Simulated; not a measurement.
Reactions of `CBC(C)F`.

Program: an electronic-structure code. Geometries: PBE0-D4/def2-TZVP. ΔE: electronic, gas phase. CCSD(T)/CBS is the MP2 limit (def2-TZVPP, def2-QZVPP) plus CCSD(T) − MP2 in def2-TZVPP, frozen cores. This one scheme is used for every species. def2 core potentials past Kr. For I, Se, Ti outer-core shells are correlated without core-valence functions, which leaves a few kJ/mol of doubt a bond. Scalar relativity is left out up to krypton. Each species was taken in one conformer, which may not be the lowest. Close contacts that the SMILES don't draw, and that count in the energies: S···Al 2.53 Å in `F[SiH]([AlH2])S`; Al···F 2.07 Å in `CC(F)[BH][AlH2]`.

Q: Order these by ΔE at CCSD(T)/CBS, lowest first. (Estimate.)
A. `CBC(C)F` + `C=C(O)[SiH3]` → `C=C([SiH3])OC` + `BC(C)F`
B. `CBC(C)F` + HI → `CC(F)I` + `BC`
C. `CBC(C)F` + `BC` → `BCBC` + `CCF`
D. `CBC(C)F` + `F[SiH]([AlH2])S` → `CC(F)[BH][AlH2]` + `C[SiH](F)S`
E. `CBC(C)F` + `[OH][Ti]([F])([F])[SeH]` → `C[Se][Ti]([OH])([F])[F]` + `CBCF`

A: C (-20.7 kJ/mol), D (+0.1 kJ/mol), E (+16.6 kJ/mol), B (+43.0 kJ/mol), A (+89.2 kJ/mol).

Largest T1 diagnostic: 0.023, for `[OH][Ti]([F])([F])[SeH]`.

Wall times of runs on species here: PBE0-D4/def2-TZVP vibrational analysis (11 runs), 3.6 s to 3.3 min each. They ran on 2 to 4 threads of various AMD EPYC, Arm Neoverse and Intel Xeon processors (where recorded). Some shared hosts; development build.
